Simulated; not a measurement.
`C=C([SiH3])S` + CH₃OH → `C=C(S)OC` + SiH₄  (substitution at a C–Si bond)

Program: an electronic-structure code. Geometries: PBE0-D4/def2-TZVP. ΔE: electronic, gas phase. CCSD(T)/CBS adds triple-zeta CCSD(T) − MP2 to the extrapolated MP2 energy (def2 sets, frozen cores). This one scheme is used for every species. One conformer a species, not always the lowest.

`C=C([SiH3])S`:

```xyz
10

C     0.325   -1.391    0.051
C    -0.255   -0.220   -0.219
Si    0.435    1.364    0.509
S    -1.666   -0.012   -1.236
H     1.199   -1.440    0.691
H    -0.041   -2.332   -0.349
H    -0.592    2.038    1.344
H     0.841    2.295   -0.575
H     1.612    1.003    1.339
H    -1.857   -1.306   -1.555
```

CH₃OH:

```xyz
6

C     0.232   -0.158    0.220
O    -0.684   -0.059   -0.847
H     0.577   -1.192    0.250
H    -0.228    0.076    1.188
H     1.107    0.489    0.081
H    -1.003    0.844   -0.891
```

`C=C(S)OC`:

```xyz
11

C    -0.545   -0.306    1.330
C    -0.512    0.552    0.309
S    -1.504    2.005    0.310
O     0.275    0.482   -0.781
C     1.104   -0.656   -0.887
H    -1.264   -0.163    2.123
H     0.137   -1.140    1.405
H    -1.660    2.052   -1.023
H     1.613   -0.571   -1.845
H     1.844   -0.677   -0.080
H     0.513   -1.576   -0.860
```

SiH₄:

Cartesian coordinates in Å:
```
Si 0.000 0.000 0.000
H 0.561 1.286 -0.484
H 1.085 -1.009 0.092
H -1.039 -0.476 -0.948
H -0.607 0.198 1.340
```

| level | ΔE (kJ/mol) |
| --- | --- |
| SCS-MP2/def2-TZVPP | 40.9 |
| MP2/def2-QZVPP | 45.8 |
| HF/CBS(def2) | 37.0 |
| MP2/CBS(def2) | 47.9 |

(1) What does CCSD(T)/CBS give? (Estimate.)

Largest T1 diagnostic among the species: 0.012.

Answers

(1) Computed: +44.7 kJ/mol. The listed levels differ from it by -3.8, 1.1, -7.7, 3.2 kJ/mol.

CCSD(T)/CBS has its own doubt, a few kJ/mol and more with outer-core shells, so smaller differences from it don't rank the levels.

Wall-clock times of runs on species here (5 to 11 atoms): PBE0-D4/def2-TZVPP single point (4 runs), 0.45 to 4.2 s each on 2 to 4 threads; MP2/def2-QZVPP single point (2 runs), 16 to 37 s each on 2 to 4 threads; PBE0-D4/def2-TZVP vibrational analysis (3 runs), 9 s to 2.9 min each on 2 threads; CCSD(T)/def2-TZVPP single point (4 runs), 1 s to 1.9 min each on 2 to 4 threads. The processor was Arm Neoverse V2 (where recorded). Some hosts were shared with other jobs. The program was a development build.
